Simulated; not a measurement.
W(NH)2(OMe)2 (C₂H₈N₂O₂W). Total charge 0; singlet. Geometry r2SCAN-D4/def2-SVP, basis def2-TZVP.

```csv
run,HOMO (eV),LUMO (eV)
A,-6.80,-0.92
B,-5.98,-1.37
C,-9.26,1.31
D,-5.70,-1.48
E,-8.36,0.36
F,-7.03,-0.69
```

In the def2 sets W takes a core potential; there is no spin–orbit coupling. B3LYP takes the VWN-RPA correlation. Another isomer (singlet) lies 0.80 eV lower at PBE0-D4/def2-TZVP; other spin states weren't run for this one.

Q: The runs used B3LYP, CAM-B3LYP, PBE, PBE0, r2SCAN, ωB97M-V. Estimate which is which.

A: A B3LYP (20 % exact exchange); B r2SCAN (0 % exact exchange); C ωB97M-V (range-separated); D PBE (0 % exact exchange); E CAM-B3LYP (range-separated); F PBE0 (25 % exact exchange). Exact exchange lowers occupied and raises empty levels; among semilocal functionals meta-GGAs tend to open the gap a little, and such runs are hard to tell apart. The gap grows from 4.22 eV (PBE) to 10.57 eV (ωB97M-V).

Cost: 6 timed runs behind this (inputs of 15 atoms) took 4.2 to 17 s of wall time each (median 6.8 s), on 4 threads of Arm Neoverse V1. The hosts were shared, so the times are rough. The program was a development build.
